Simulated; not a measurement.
Relaxation of ScH (multiplicity 1; pre-relaxed with PBE0/def2-TZVP). Method: frozen-core CCSD(T)/def2-TZVP, unrestricted as run.

Input:
```yaml
crystal:
  periodic: [false, false, false]
  atoms:
    - { symbol: Sc, position_ang: [-0.032605, -0.007883, -0.892157] }
    - { symbol: H, position_ang: [0.032605, 0.007883, 0.892157] }
basis:
  gaussian: { orbitals: def2-TZVP }
correlation:
  method: ccsd_t
scf:
  omitted_lower_state_checks: [cluster_reference, increment]
magnetization:
  spin_polarized: true
  initial_magnetization: 0
relax:
  f_tol: 0.004
  max_steps: 150
  escape_saddle: false
```

Output:

```
[...]
cycle  23  -6.88396174 eV  change    2.0e-7 eV  update   1.8e-7  0.04 s
cycle  24  -6.88396169 eV  change    5.1e-8 eV  update   1.2e-7  0.04 s
cycle  25  -6.88396168 eV  change    1.4e-8 eV  update   8.8e-8  0.04 s
cycle  26  -6.88396164 eV  change    3.5e-8 eV  update   5.9e-8  0.04 s
perturbative tasks: 0 of 880
perturbative tasks: 44 of 880
perturbative tasks: 88 of 880
perturbative tasks: 132 of 880
perturbative tasks: 176 of 880
perturbative tasks: 220 of 880
perturbative tasks: 264 of 880
perturbative tasks: 308 of 880
perturbative tasks: 352 of 880
perturbative tasks: 396 of 880
perturbative tasks: 440 of 880
perturbative tasks: 484 of 880
perturbative tasks: 528 of 880
perturbative tasks: 572 of 880
perturbative tasks: 616 of 880
perturbative tasks: 660 of 880
perturbative tasks: 704 of 880
perturbative tasks: 748 of 880
perturbative tasks: 792 of 880
perturbative tasks: 836 of 880
perturbative correction -0.17884355 eV, -0.0065723794 hartree
the calculation of the forces begins
densities: 0.23 GiB planned
the multipliers restart with 30 DIIS vectors
relax step   4: F+E_penalty+E_count = -20695.36165616 eV  Δ(F+E_penalty+E_count) = -8.759e-4 eV  max|allowed force component| = 6.812e-3 eV/Å  Δτ_max = 0.0070 Å  (38 SCF iters, accepted)
these checks for a lower state are left out or cut short: starts, cluster_reference, orbital_swaps, neighbouring_geometries, increment
integrals: 0.03 GiB planned
532 factors; integrals over basis functions are off by at most 3.8e-4 eV
mean field: 0.09 GiB planned
mean field -20688.29950643 eV, -760.2809838284 hartree, gradient 9.3e-6 eV, S^2 1.005097; 0 other end points of the search recorded, 0 dependent functions left out
5 core orbitals not correlated
reference -20688.29950643 eV, -760.2809838284 hartree; 6, 6 occupied and 40, 40 virtual orbitals, 532 factors
densities: 0.18 GiB planned
second order -6.04013093 eV of doubles, -0.00000000 eV of singles
coupled cluster: 0.14 GiB planned
cycle   1  -6.61220646 eV  change   -5.7e-1 eV  update   6.5e-2  0.06 s
cycle   2  -6.83928843 eV  change   -2.3e-1 eV  update   3.2e-2  0.05 s
cycle   3  -6.86877521 eV  change   -2.9e-2 eV  update   1.9e-2  0.05 s
cycle   4  -6.86623634 eV  change    2.5e-3 eV  update   1.2e-2  0.05 s
cycle   5  -6.87384100 eV  change   -7.6e-3 eV  update   7.0e-3  0.05 s
cycle   6  -6.88082058 eV  change   -7.0e-3 eV  update   4.1e-3  0.05 s
cycle   7  -6.88154157 eV  change   -7.2e-4 eV  update   2.5e-3  0.05 s
cycle   8  -6.88207296 eV  change   -5.3e-4 eV  update   1.7e-3  0.05 s
cycle   9  -6.88246257 eV  change   -3.9e-4 eV  update   1.2e-3  0.05 s
cycle  10  -6.88303840 eV  change   -5.8e-4 eV  update   7.3e-4  0.05 s
cycle  11  -6.88324576 eV  change   -2.1e-4 eV  update   4.0e-4  0.05 s
cycle  12  -6.88343397 eV  change   -1.9e-4 eV  update   2.5e-4  0.05 s
cycle  13  -6.88338133 eV  change    5.3e-5 eV  update   1.4e-4  0.05 s
cycle  14  -6.88333925 eV  change    4.2e-5 eV  update   6.2e-5  0.05 s
cycle  15  -6.88335175 eV  change   -1.2e-5 eV  update   3.2e-5  0.05 s
cycle  16  -6.88336764 eV  change   -1.6e-5 eV  update   1.6e-5  0.05 s
cycle  17  -6.88336814 eV  change   -5.1e-7 eV  update   7.5e-6  0.05 s
cycle  18  -6.88336348 eV  change    4.7e-6 eV  update   3.7e-6  0.05 s
cycle  19  -6.88336016 eV  change    3.3e-6 eV  update   1.9e-6  0.05 s
cycle  20  -6.88336015 eV  change    1.4e-8 eV  update   8.7e-7  0.05 s
cycle  21  -6.88336013 eV  change    1.9e-8 eV  update   4.3e-7  0.05 s
cycle  22  -6.88335995 eV  change    1.8e-7 eV  update   2.7e-7  0.05 s
cycle  23  -6.88335977 eV  change    1.8e-7 eV  update   1.6e-7  0.05 s
cycle  24  -6.88335964 eV  change    1.2e-7 eV  update   9.4e-8  0.05 s
cycle  25  -6.88335967 eV  change   -2.4e-8 eV  update   6.2e-8  0.05 s
perturbative tasks: 0 of 880
perturbative tasks: 44 of 880
perturbative tasks: 88 of 880
perturbative tasks: 132 of 880
perturbative tasks: 176 of 880
perturbative tasks: 220 of 880
perturbative tasks: 264 of 880
perturbative tasks: 308 of 880
perturbative tasks: 352 of 880
perturbative tasks: 396 of 880
perturbative tasks: 440 of 880
perturbative tasks: 484 of 880
perturbative tasks: 528 of 880
perturbative tasks: 572 of 880
perturbative tasks: 616 of 880
perturbative tasks: 660 of 880
perturbative tasks: 704 of 880
perturbative tasks: 748 of 880
perturbative tasks: 792 of 880
perturbative tasks: 836 of 880
perturbative correction -0.17879228 eV, -0.0065704952 hartree
the calculation of the forces begins
relax step   5: F+E_penalty+E_count = -20695.36165839 eV  Δ(F+E_penalty+E_count) = -2.230e-6 eV  max|allowed force component| = 2.853e-3 eV/Å  Δτ_max = 0.0006 Å  (33 SCF iters, accepted)
these checks for a lower state are left out or cut short: cluster_reference, increment
integrals: 0.03 GiB planned
532 factors; integrals over basis functions are off by at most 3.8e-4 eV
mean field: 0.09 GiB planned
mean field evaluation 256: about -20687.7041 eV, gradient 1.5e-3 eV
mean field evaluation 288: about -20687.8870 eV, gradient 1.2e0 eV
mean field evaluation 320: about -20686.0586 eV, gradient 1.1e-2 eV
mean field evaluation 352: about -20688.0889 eV, gradient 3.6e0 eV
mean field evaluation 384: about -20688.2954 eV, gradient 5.3e-1 eV
mean field evaluation 416: about -20688.2886 eV, gradient 9.1e-1 eV
mean field -20688.29950643 eV, -760.2809838284 hartree, gradient 9.3e-6 eV, S^2 1.005097; 20 other end points of the search recorded, 0 dependent functions left out
5 core orbitals not correlated
reference -20688.29950643 eV, -760.2809838284 hartree; 6, 6 occupied and 40, 40 virtual orbitals, 532 factors
densities: 0.18 GiB planned
second order -6.04013093 eV of doubles, -0.00000000 eV of singles
coupled cluster: 0.14 GiB planned
cycle   1  -6.61220646 eV  change   -5.7e-1 eV  update   6.5e-2  0.05 s
cycle   2  -6.83928843 eV  change   -2.3e-1 eV  update   3.2e-2  0.05 s
cycle   3  -6.86877521 eV  change   -2.9e-2 eV  update   1.9e-2  0.05 s
cycle   4  -6.86623634 eV  change    2.5e-3 eV  update   1.2e-2  0.05 s
cycle   5  -6.87384100 eV  change   -7.6e-3 eV  update   7.0e-3  0.05 s
cycle   6  -6.88082058 eV  change   -7.0e-3 eV  update   4.1e-3  0.05 s
cycle   7  -6.88154157 eV  change   -7.2e-4 eV  update   2.5e-3  0.05 s
cycle   8  -6.88207296 eV  change   -5.3e-4 eV  update   1.7e-3  0.05 s
cycle   9  -6.88246257 eV  change   -3.9e-4 eV  update   1.2e-3  0.05 s
cycle  10  -6.88303839 eV  change   -5.8e-4 eV  update   7.3e-4  0.05 s
cycle  11  -6.88324576 eV  change   -2.1e-4 eV  update   4.0e-4  0.05 s
cycle  12  -6.88343392 eV  change   -1.9e-4 eV  update   2.5e-4  0.07 s
cycle  13  -6.88338133 eV  change    5.3e-5 eV  update   1.4e-4  0.08 s
cycle  14  -6.88333927 eV  change    4.2e-5 eV  update   6.2e-5  0.08 s
cycle  15  -6.88335173 eV  change   -1.2e-5 eV  update   3.2e-5  0.08 s
cycle  16  -6.88336761 eV  change   -1.6e-5 eV  update   1.6e-5  0.05 s
cycle  17  -6.88336817 eV  change   -5.6e-7 eV  update   7.5e-6  0.05 s
cycle  18  -6.88336345 eV  change    4.7e-6 eV  update   3.7e-6  0.05 s
cycle  19  -6.88336019 eV  change    3.3e-6 eV  update   1.9e-6  0.05 s
cycle  20  -6.88336014 eV  change    4.7e-8 eV  update   8.7e-7  0.05 s
cycle  21  -6.88336013 eV  change    6.9e-9 eV  update   4.4e-7  0.05 s
cycle  22  -6.88335994 eV  change    1.9e-7 eV  update   2.7e-7  0.05 s
cycle  23  -6.88335979 eV  change    1.5e-7 eV  update   1.7e-7  0.05 s
cycle  24  -6.88335967 eV  change    1.3e-7 eV  update   1.0e-7  0.05 s
cycle  25  -6.88335969 eV  change   -2.1e-8 eV  update   6.5e-8  0.05 s
perturbative tasks: 0 of 880
perturbative tasks: 44 of 880
perturbative tasks: 88 of 880
perturbative tasks: 132 of 880
perturbative tasks: 176 of 880
perturbative tasks: 220 of 880
perturbative tasks: 264 of 880
perturbative tasks: 308 of 880
perturbative tasks: 352 of 880
perturbative tasks: 396 of 880
perturbative tasks: 440 of 880
perturbative tasks: 484 of 880
perturbative tasks: 528 of 880
perturbative tasks: 572 of 880
perturbative tasks: 616 of 880
perturbative tasks: 660 of 880
perturbative tasks: 704 of 880
perturbative tasks: 748 of 880
perturbative tasks: 792 of 880
perturbative tasks: 836 of 880
perturbative correction -0.17879231 eV, -0.0065704963 hartree
the calculation of the forces begins
densities: 0.23 GiB planned
the multipliers restart with 30 DIIS vectors
Total energy: -20695.36165843 eV, -760.5405131275 hartree
Atom 0 at    -0.034400    -0.008317    -0.941265 Å, force     0.000104     0.000025     0.002853 eV/Å
Atom 1 at     0.034400     0.008317     0.941265 Å, force    -0.000104    -0.000025    -0.002853 eV/Å
Dipole moment:    -0.019855    -0.004800    -0.543279 e Å
Checks for a lower state left out: cluster_reference, increment
```

Vibrations at the relaxed geometry, end of the output:

```
perturbative tasks: 0 of 880
perturbative tasks: 44 of 880
perturbative tasks: 88 of 880
perturbative tasks: 132 of 880
perturbative tasks: 176 of 880
perturbative tasks: 220 of 880
perturbative tasks: 264 of 880
perturbative tasks: 308 of 880
perturbative tasks: 352 of 880
perturbative tasks: 396 of 880
perturbative tasks: 440 of 880
perturbative tasks: 484 of 880
perturbative tasks: 528 of 880
perturbative tasks: 572 of 880
perturbative tasks: 616 of 880
perturbative tasks: 660 of 880
perturbative tasks: 704 of 880
perturbative tasks: 748 of 880
perturbative tasks: 792 of 880
perturbative tasks: 836 of 880
perturbative correction -0.17889532 eV, -0.0065742818 hartree
the calculation of the forces begins
Total energy: -20695.36165807 eV, -760.5405131140 hartree
Atom 0 at    -0.034400    -0.008317    -0.941265 Å, force     0.000104     0.000025     0.002856 eV/Å
Atom 1 at     0.034400     0.008317     0.941265 Å, force    -0.000104    -0.000025    -0.002856 eV/Å
Dipole moment:    -0.019855    -0.004800    -0.543278 e Å
Vibrations: 1461.70 cm⁻¹, zero-point energy 0.090614 eV
Checks for a lower state left out: cluster_reference, increment
```

Outcome: the intended bonds are there; minimum. With <S²> = 1.01 for the reference, this M_S = 0 solution mixes singlet and triplet and is not a pure singlet. Frozen core orbitals: 5, fewer than the noble-gas cores hold. At this level the state lies 3.56 kcal/mol above the end found at multiplicity 3. This open-shell solution is not the closed-shell ¹Σ⁺ state, the known ground state of ScH, so the gap does not show that the molecule is a triplet. Bonds are judged by distance (1.2 times the sum of covalent radii, 1.32 for bridging hydrogen, 1.5 where pieces are held stiffly; atoms across a flat four-ring of two O, N, S or halogen bridges, and doubly bridged s-block atoms, are not joined).
